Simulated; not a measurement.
Reactions of `S=CCB1C[SiH2]1`.

Isolated molecules relaxed with PBE0-D4/def2-TZVP; ΔE leaves out vibrations. CCSD(T)/CBS is the MP2 limit (def2-TZVPP, def2-QZVPP) plus CCSD(T) − MP2 in def2-TZVPP, frozen cores. This one scheme is used for every species. For Br, Se outer-core shells are correlated without core-valence functions, which leaves a few kJ/mol of doubt a bond. Scalar relativity is left out up to krypton. Each species was taken in one conformer, which may not be the lowest.

(1) Order these by ΔE at CCSD(T)/CBS, lowest first. (Best estimate.)
A. `S=CCB1C[SiH2]1` + `C[SiH2]Br` → `BrB1C[SiH2]1` + `C[SiH2]CC=S`
B. `S=CCB1C[SiH2]1` + CH₃OH → `B1C[SiH2]1` + `COCC=S`
C. `S=CCB1C[SiH2]1` + `CC#CO` → `CC#COC=S` + `CB1C[SiH2]1`
D. `S=CCB1C[SiH2]1` + dimethyl selenide → `CB1C[SiH2]1` + `C[Se]CC=S`
E. `S=CCB1C[SiH2]1` + `C[SiH2]N` → `NB1C[SiH2]1` + `C[SiH2]CC=S`

Largest T1 diagnostic: 0.016, for `S=CCB1C[SiH2]1`.

Results:

(1) E (-73.8 kJ/mol), D (-12.4 kJ/mol), C (+16.8 kJ/mol), A (+25.2 kJ/mol), B (+86.1 kJ/mol).

Wall times of runs on species here: CCSD(T)/def2-TZVPP single point (14 runs), 6.5 s to 7.7 min each. They ran on 2 to 4 threads of various Arm Neoverse and Intel Xeon processors (where recorded). Some shared hosts; development build.
